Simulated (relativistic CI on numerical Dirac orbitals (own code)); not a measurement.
## Slater and spin-orbit integrals, Rn

Calculated at this level of theory: Dirac-Coulomb-Breit CI, KLI orbitals optimised for each configuration, a model potential for QED, valence Slater integrals scaled by 0.85, P86 correlation energy added to each configuration (own radial code, finite nucleus).

Slater integrals F^k, G^k are unscaled and averaged over j, outside the closed core [Xe] 4f14 5d10 6s2; ζ comes from projecting the Hamiltonian with its Breit term on Σ l·s of the shell.

- 6p⁵7s: ζ(6p) = 21275, G^1(6p,7s) = 3763.2 cm⁻¹; <r>(6p) = 2.393, <r^2>(6p) = 6.553, <r>(7s) = 6.035, <r^2>(7s) = 41.51 (bohr units).
- 6p⁵7p: ζ(6p) = 21461, F^2(6p,7p) = 4589.3, G^0(6p,7p) = 782.22, G^2(6p,7p) = 976.34, ζ(7p) = 738.34 cm⁻¹; <r>(6p) = 2.368, <r^2>(6p) = 6.385, <r>(7p) = 8.825, <r^2>(7p) = 87.85 (bohr units).
- 6p⁵6d: ζ(6p) = 21415, F^2(6p,6d) = 8011.7, G^1(6p,6d) = 5987.7, G^3(6p,6d) = 3618.6, ζ(6d) = -84.303 cm⁻¹; <r>(6p) = 2.382, <r^2>(6p) = 6.477, <r>(6d) = 8.315, <r^2>(6d) = 83.9 (bohr units).

In this model ζ of a weakly bound d, f or g electron outside closed shells comes out too small, for d by up to a factor of two or three and at times with the wrong sign; that of an outer p electron is too small as well.

Correlation outside the listed configurations is missing or only estimated: errors of thousands of cm⁻¹ between configurations and terms are usual at this charge. Rates and lifetimes follow the computed energies and can be off by large factors. The fine structure of a lone outer electron comes out too small, for d and f at times inverted, and misplaced configurations move strength between like terms. 9 of the 10 excited levels that our extract of the measured tables holds in this range could be paired (the sources list more); they are missed by 539 cm⁻¹ on average and 1194 at most, and levels without a partner can miss by more.

Averages of the first 10 configurations, taken without configuration mixing, which lowers the lowest level and can move excited configurations by several eV; other configurations of the list can lie among them:

| Configuration | Parity | States | Average energy above the lowest level (eV) |
| --- | --- | --- | --- |
| 6p⁶ | even | 1 | 0.0 |
| 6p⁵7s | odd | 12 | 8.3 |
| 6p⁵7p | even | 36 | 9.7 |
| 6p⁵6d | odd | 60 | 10.2 |
| 6p⁵8s | odd | 12 | 10.5 |
| 6p⁵8p | even | 36 | 11.0 |
| 6p⁵7d | odd | 60 | 11.1 |
| 6p⁵5f | even | 84 | 11.2 |
| 6p⁵8d | odd | 60 | 11.5 |
| 6p⁵6f | even | 84 | 11.5 |

Timing: the calculation behind this took 2.1 s of wall time on one thread of Arm Neoverse V2. The host was shared with other jobs.
